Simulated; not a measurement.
Task: The mean radii <r> (bohr) of the occupied orbitals of an atom or ion are listed with their occupations. Calculated with a radial shooting solver on a logarithmic mesh with Libxc functionals: Dirac Kohn-Sham, PBE, spin-unpolarised, spherical densities, point nucleus.

orbital     occ.      <r>
1s1/2          2  0.01299
2s1/2          2  0.05371
2p1/2          2  0.04332
2p3/2          4  0.05398
3s1/2          2   0.1401
3p1/2          2   0.1314
3p3/2          4   0.1505
3d3/2          4   0.1295
3d5/2          6   0.1351
4s1/2          2   0.3036
4p1/2          2   0.3015
4p3/2          4   0.3388
4d3/2          4   0.3342
4d5/2          6   0.3451
4f5/2          6   0.3313
4f7/2          8   0.3367
5s1/2          2   0.6266
5p1/2          2   0.6496
5p3/2          4   0.7294
5d3/2          4   0.8094
5d5/2          6   0.8374
6s1/2          2    1.378
6p1/2    1.66667    1.531
6p3/2    3.33333    1.759
5f5/2          3    1.256
5f7/2          4    1.290

Name the element and its charge. Open shells, if any, are shared by 2j + 1.

Result: Z = 95, americium, charge +3: Am3+ in [Hg] 5f7 6p5. The 1s radius gives Z: for a bare nucleus <r> = (2 gamma + 1)/(2Z) with gamma = sqrt(1 - (Z/c)^2), 0.01285 bohr for Z = 95, and screening makes it slightly larger (0.01299 here). The occupations add up to 92, and the charge is Z minus that.

Time and hardware: the run behind this took 0.29 s (wall time) on one thread (processor not recorded).
